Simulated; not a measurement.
No VII, configuration [Rn] 5f9 7p1 (not the ground configuration).

Calculated with a radial shooting solver on a logarithmic mesh with Libxc functionals: scalar-relativistic Kohn-Sham, r2SCAN, spin-polarised, spherical densities, finite nucleus; open shells are filled with parallel spins first (spin-orbit coupling, left out, can overturn this in heavy ions); meta-GGA in the generalised Kohn-Sham scheme; Fermi nuclear charge, rms radius 5.9 fm (estimated from 0.836 A^(1/3) + 0.57 fm).

Energy parts (hartree):
total: -36535.6336
kinetic: 45158.3463
electron-nucleus: -94164.7904
Hartree: 13038.1996
exchange-correlation: -567.3891

Orbitals (lengths in bohr, moments of r in powers of bohr; <r^-3> diverges for s and p1/2):
\begin{tabular}{lrrrr}
orbital & occ. & eigenvalue (hartree) & <r> & <r^-3> \\ \hline
1s up & 1 & -5519.729 & 0.01161 & - \\
1s down & 1 & -5519.728 & 0.01161 & - \\
2s up & 1 & -1080.017 & 0.04869 & - \\
2s down & 1 & -1080.017 & 0.04869 & - \\
2p up & 3 & -860.3976 & 0.04692 & 74760 \\
2p down & 3 & -860.3963 & 0.04692 & 74760 \\
3s up & 1 & -284.8370 & 0.1260 & - \\
3s down & 1 & -284.7863 & 0.1260 & - \\
3p up & 3 & -225.1063 & 0.1328 & 18930 \\
3p down & 3 & -225.0514 & 0.1328 & 18940 \\
3d up & 5 & -181.2666 & 0.1217 & 1884 \\
3d down & 5 & -181.2241 & 0.1216 & 1884 \\
4s up & 1 & -79.82769 & 0.2701 & - \\
4s down & 1 & -79.80472 & 0.2701 & - \\
4p up & 3 & -60.34864 & 0.2955 & 5265 \\
4p down & 3 & -60.33542 & 0.2955 & 5260 \\
4d up & 5 & -43.55847 & 0.3054 & 487.5 \\
4d down & 5 & -43.54041 & 0.3054 & 487.1 \\
4f up & 7 & -26.84260 & 0.2944 & 112.8 \\
4f down & 7 & -26.80109 & 0.2944 & 112.7 \\
5s up & 1 & -21.48740 & 0.5467 & - \\
5s down & 1 & -21.35389 & 0.5452 & - \\
5p up & 3 & -15.22782 & 0.6194 & 1372 \\
5p down & 3 & -15.04953 & 0.6177 & 1387 \\
5d up & 5 & -9.35885 & 0.7060 & 110.1 \\
5d down & 5 & -9.15731 & 0.7052 & 111.0 \\
5f up & 7 & -3.85803 & 0.8977 & 16.71 \\
5f down & 2 & -3.66656 & 0.9071 & 16.53 \\
6s up & 1 & -5.79930 & 1.131 & - \\
6s down & 1 & -5.66837 & 1.144 & - \\
6p up & 3 & -4.07690 & 1.351 & 285.1 \\
6p down & 3 & -3.99661 & 1.365 & 272.7 \\
7p up & 1 & -1.76972 & 2.771 & 67.88 \\
7p down & 0 & -1.62084 & 2.832 & 67.20 \\
\end{tabular}

The highest occupied level is 7p up at -48.157 eV. The density falls to 0.001 e/bohr^3 at r = 3.84 bohr. Summed over all electrons, <r^2> = 44.61 bohr^2, which gives a Langevin (diamagnetic) susceptibility term of -35.3 x 10^-6 cm^3/mol. The electron density at the nucleus is 1.636e+07 e/bohr^3 (large components only). Spin moment in Bohr magnetons: 6.

Run time: the run behind this took 0.35 s of wall time on one thread (processor not recorded).
